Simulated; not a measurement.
Consider the formal exchange of groups at the Si–C bond: `N/C(F)=C/[SiH3]` + `C#CCO` → `C#CC[SiH3]` + `N/C(F)=C\O`.

Isolated molecules relaxed with PBE0-D4/def2-TZVP; ΔE leaves out vibrations. CCSD(T)/CBS adds triple-zeta CCSD(T) − MP2 to the extrapolated MP2 energy (def2 sets, frozen cores). This one scheme is used for every species. Double bonds are as drawn, so ΔE can hold a change between cis and trans. Functionals use def2-TZVPP. B3LYP here is the variant with VWN-RPA as its local correlation; programs differ in this. Each species was taken in one conformer, which may not be the lowest.

| level | ΔE (kcal/mol) | difference from CCSD(T)/CBS |
| --- | --- | --- |
| PBE-D4 | -1.5 | -1.0 |
| r2SCAN-D4 | 0.4 | 0.9 |
| PBE0-D4 | -0.8 | -0.3 |
| B3LYP-D4 | -0.3 | 0.2 |
| ωB97X-V | -0.3 | 0.2 |
| ωB97M-V | -0.3 | 0.2 |
| B2PLYP | 0.2 | 0.7 |
| PBE | -1.4 | -0.9 |
| r2SCAN | 0.4 | 0.9 |
| PBE0 | -0.7 | -0.2 |
| B3LYP | -0.1 | 0.4 |
| HF/def2-TZVPP | 2.6 | 3.1 |
| MP2/def2-TZVPP | 0.3 | 0.8 |
| SCS-MP2/def2-TZVPP | 0.5 | 1.0 |
| CCSD/def2-TZVPP | -0.1 | 0.4 |
| CCSD(T)/def2-TZVPP | -0.4 | 0.1 |
| HF/def2-QZVPP | 2.7 | 3.2 |
| MP2/def2-QZVPP | 0.2 | 0.7 |
| SCS-MP2/def2-QZVPP | 0.5 | 1.0 |
| HF/CBS(def2) | 2.7 | 3.2 |
| MP2/CBS(def2) | 0.2 | 0.7 |
| CCSD/CBS(def2) | -0.2 | 0.3 |
| CCSD(T)/CBS | -0.5 | 0 |

Largest T1 diagnostic among the species: 0.012.

In def2-TZVPP, CCSD(T) changes the Hartree–Fock value by −3.0 kcal/mol (the triples alone add −0.3 kcal/mol) and MP2 changes it by −2.3 kcal/mol.

CCSD(T)/CBS has its own doubt, a few kJ/mol and more with outer-core shells, so smaller differences from it don't rank the levels.

Wall-clock times of runs on species here (8 to 11 atoms): PBE-D4/def2-TZVPP single point (4 runs), 1.1 to 3.1 s each on 2 to 4 threads; CCSD(T)/def2-QZVPP single point, 6 s on one NVIDIA H100 GPU, with 2 threads; wB97M-V/def2-TZVPP single point (4 runs), 4 to 12 s each on 2 to 4 threads; PBE0-D4/def2-TZVP vibrational analysis (3 runs), 42 s to 2.5 min each on 2 to 4 threads. They ran on various AMD EPYC and Arm Neoverse processors. The hosts and some GPUs were shared, so the times are rough. The program was a development build.
